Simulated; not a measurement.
Reactions of `[CH3][GeH2][N]=CO`.

Computed with an electronic-structure code on PBE0-D4/def2-TZVP structures; ΔE is electronic, products minus reactants. CBS: MP2 limit from def2 TZ/QZ plus the TZ coupled-cluster correction, frozen cores. This one scheme is used for every species. Double bonds are as drawn, so ΔE can hold a change between cis and trans. For Br, Ge, Se outer-core shells are correlated without core-valence functions, which leaves a few kJ/mol of doubt a bond. Scalar relativity is left out up to krypton. One conformer a species, not always the lowest.

(1) Order these by ΔE at CCSD(T)/CBS, lowest first. (Best estimate.)
A. `[CH3][GeH2]/[N]=C\O` + HBr → `[CH3][GeH2][Br]` + `N=CO`
B. `[CH3][GeH2]/[N]=C\O` + `COC=S` → `[CH3][GeH2][O]C=S` + `C/N=C/O`
C. `[CH3][GeH2]/[N]=C\O` + `CSC` → `C[S][GeH2][CH3]` + `C/N=C/O`
D. `[CH3][GeH2]/[N]=C\O` + `FCC=[Se]` → `[CH3][GeH2][CH]=[Se]` + `O/C=N/CF`
E. `[CH3][GeH2]/[N]=C\O` + CH₃NH₂ → `C[NH][GeH2][CH3]` + `N=CO`
F. `[CH3][GeH2]/[N]=C\O` + `N[SiH](F)F` → `[CH3][GeH2][F]` + `N[SiH](F)/N=C/O`

Largest T1 diagnostic: 0.017, for `COC=S`.

## Answers

(1) A (-21.2 kcal/mol), B (-13.4 kcal/mol), C (-6.4 kcal/mol), E (-0.6 kcal/mol), D (+3.4 kcal/mol), F (+6.5 kcal/mol).

Wall-clock times of runs on species here (2 to 13 atoms): PBE0-D4/def2-TZVP relaxation (17 runs), 2.5 to 89 s each; PBE0-D4/def2-TZVP vibrational analysis (13 runs), 3.5 s to 3.3 min each. They ran on 2 to 4 threads of various AMD EPYC, Arm Neoverse and Intel Xeon processors (where recorded). Some hosts were shared with other jobs. The program was a development build.
